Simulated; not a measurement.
Nb3C3. Total charge 0; doublet. Geometry PBE0-D4/def2-SVP; atoms count from 1.

```xyz
6

Nb   -1.312    0.209   -0.680
Nb    1.165   -0.015   -0.832
Nb   -0.052    1.787    0.872
C    -1.376   -1.682    0.059
C     1.677    1.111    0.615
C    -0.102   -1.410   -0.035
```

In the def2 sets Nb takes a core potential; there is no spin–orbit coupling. Another isomer (doublet) lies 0.44 eV lower at PBE0-D4/def2-TZVP; other spin states weren't run for this one.

Estimate the Mulliken populations from the PBE0/def2-TZVP orbitals of the program.


```csv
atom,charge (e),spin (α − β),d electrons
Nb1,0.22,-0.20,3.65
Nb2,0.47,-0.20,3.62
Nb3,0.44,1.50,3.65
C4,-0.39,-0.01,–
C5,-0.54,-0.11,–
C6,-0.19,0.02,–
```
Mulliken values depend strongly on the basis.

Where does the spin sit?

Summed by element: Nb 1.10, C -0.10, of 1 unpaired in all. Largest on single atoms: Nb3 1.50, Nb2 -0.20, Nb1 -0.20.

And the Mayer bond orders between heavy atoms (over 0.3)?

Nb1–Nb2 1.89 (2.49 Å); Nb1–Nb3 1.70 (2.55 Å); Nb1–C4 1.23 (2.03 Å); Nb1–C6 0.62 (2.12 Å); Nb2–Nb3 0.94 (2.76 Å); Nb2–C5 1.70 (1.90 Å); Nb2–C6 1.07 (2.05 Å); Nb3–C5 1.77 (1.87 Å); C4–C6 1.73 (1.31 Å).
